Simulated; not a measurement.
`[CH3][Al]([CH3])[CH2]F` → `[CH2][Al]([CH3])[CH3]`• + F•  (homolysis of the C–F bond)

Gas-phase electronic energies from the program, PBE0-D4/def2-TZVP geometries. CBS: MP2 limit from def2 TZ/QZ plus the TZ coupled-cluster correction, frozen cores. This one scheme is used for every species, atoms too. DFT in def2-TZVPP. No spin–orbit coupling; open shells (•) take unrestricted orbitals. Spin–orbit coupling would lower the free atoms: a little for F. One conformer a species, not always the lowest.

| species | BHLYP-D4 energy (Eh) |
| --- | --- |
| `[CH3][Al]([CH3])[CH2]F` | -461.39979 |
| `[CH2][Al]([CH3])[CH3]`• | -361.50853 |
| F• | -99.74467 |

Work out ΔE.

ΔE = (-361.50853) + (-99.74467) − (-461.39979) = 0.14659 Eh = +384.9 kJ/mol. CCSD(T)/CBS gives +434.4 kJ/mol.

Largest T1 diagnostic among the species: 0.010.

In def2-TZVPP, CCSD(T) changes the Hartree–Fock value by +176.4 kJ/mol (the triples alone add +14.0 kJ/mol) and MP2 changes it by +206.6 kJ/mol; breaking electron pairs costs correlation energy, which Hartree–Fock lacks. From PBE to PBE0 (25 % exact exchange), in def2-TZVPP and without D4, ΔE moves by −31.4 kJ/mol: exact exchange takes away binding that semilocal exchange gives to molecules. Leaving LDA and LC-ωPBE aside and taking each functional with its dispersion term where it has one, the values, not all of them listed here, spread over 70.9 kJ/mol, from BHLYP-D4 to PBE-D4. LDA lies +100.6 kJ/mol from PBE without D4, its usual overbinding.

Wall times of runs on species here (12 to 13 atoms): PBE-D4/def2-TZVPP single point (2 runs), 2.2 to 2.7 s each; BHLYP-D4/def2-TZVPP single point (2 runs), 2.7 to 3.9 s each; PBE0-D4/def2-TZVP relaxation (2 runs), 15 to 21 s each; CCSD(T)/def2-TZVPP single point (2 runs), 3 to 14 min each. They ran on 4 threads of Arm Neoverse V2. The hosts were shared, so the times are rough. The program was a development build.
